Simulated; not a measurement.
Isolated molecules relaxed with PBE0-D4/def2-TZVP; ΔE leaves out vibrations. CCSD(T)/CBS is the MP2 limit (def2-TZVPP, def2-QZVPP) plus CCSD(T) − MP2 in def2-TZVPP, frozen cores. This one scheme is used for every species. Functionals use def2-TZVPP. B3LYP here is the variant with VWN-RPA as its local correlation; programs differ in this. HSE06 is defined as in plane-wave codes. One conformer a species, not always the lowest.

`BS[SiH2]OC` + `[AlH2][SiH3]` → `CO[SiH2][SiH3]` + `B[S][AlH2]`  (redistribution)

| level | ΔE (kJ/mol) | difference from CCSD(T)/CBS |
| --- | --- | --- |
| LDA (SPW92) | -30.7 | 4.1 |
| PBE-D4 | -30.7 | 4.1 |
| revPBE-D4 | -29.3 | 5.5 |
| BLYP-D4 | -33.1 | 1.7 |
| r2SCAN-D4 | -34.0 | 0.8 |
| PBE0-D4 | -32.0 | 2.8 |
| B3LYP-D4 | -34.3 | 0.5 |
| HSE06-D4 | -32.1 | 2.7 |
| BHLYP-D4 | -35.8 | -1.0 |
| ωB97X-V | -34.3 | 0.5 |
| ωB97M-V | -34.8 | 0.0 |
| B2PLYP | -36.8 | -2.0 |
| PBE-QIDH | -34.7 | 0.1 |
| PBE | -32.6 | 2.2 |
| revPBE | -33.3 | 1.5 |
| BLYP | -36.8 | -2.0 |
| r2SCAN | -34.6 | 0.2 |
| B3LYP | -37.2 | -2.4 |
| r2SCANh | -34.9 | -0.1 |
| r2SCAN0 | -35.3 | -0.5 |
| HSE06 | -33.8 | 1.0 |
| BHLYP | -38.1 | -3.3 |
| CAM-B3LYP | -37.3 | -2.5 |
| LC-ωPBE | -35.1 | -0.3 |
| RPA@PBE/def2-TZVPP | -33.2 | 1.6 |
| HF/def2-SVP | -40.3 | -5.5 |
| MP2/def2-SVP | -38.1 | -3.3 |
| CCSD/def2-SVP | -36.7 | -1.9 |
| CCSD(T)/def2-SVP | -36.3 | -1.5 |
| HF/def2-TZVPP | -39.2 | -4.4 |
| MP2/def2-TZVPP | -36.0 | -1.2 |
| SCS-MP2/def2-TZVPP | -36.2 | -1.4 |
| CCSD/def2-TZVPP | -35.1 | -0.3 |
| CCSD(T)/def2-TZVPP | -34.4 | 0.4 |
| HF/def2-QZVPP | -39.2 | -4.4 |
| MP2/def2-QZVPP | -36.2 | -1.4 |
| SCS-MP2/def2-QZVPP | -36.6 | -1.8 |
| HF/CBS(def2) | -39.2 | -4.4 |
| MP2/CBS(def2) | -36.4 | -1.6 |
| CCSD/CBS(def2) | -35.6 | -0.8 |
| CCSD(T)/CBS | -34.8 | 0 |

Largest T1 diagnostic among the species: 0.014.

Leaving LDA and LC-ωPBE aside and taking each functional with its dispersion term where it has one, the values spread over 7.5 kJ/mol, from B2PLYP to revPBE-D4. In def2-TZVPP, CCSD(T) changes the Hartree–Fock value by +4.8 kJ/mol (the triples alone add +0.7 kJ/mol) and MP2 changes it by +3.2 kJ/mol.

CCSD(T)/CBS has its own doubt, a few kJ/mol and more with outer-core shells, so smaller differences from it don't rank the levels.

Wall-clock times of runs on species here (7 to 12 atoms): revPBE-D4/def2-TZVPP single point (4 runs), 1.3 to 4.2 s each on 2 to 4 threads; PBE-D4/def2-TZVPP single point (4 runs), 1.7 to 5.5 s each on 2 to 4 threads; CCSD(T)/def2-QZVPP single point, 3.9 s on one NVIDIA H100 GPU, with 2 threads; HSE06-D4/def2-TZVPP single point, 4.6 s on 4 threads; PBE0-D4/def2-TZVP relaxation (4 runs), 5.5 s to 1.7 min each on 2 to 4 threads; PBE0-D4/def2-TZVP vibrational analysis (4 runs), 44 s to 5.7 min each on 2 to 4 threads. They ran on Arm Neoverse V1 or Intel Xeon Platinum 8175M (where recorded). Some hosts and some GPUs were shared, and the program was a development build.
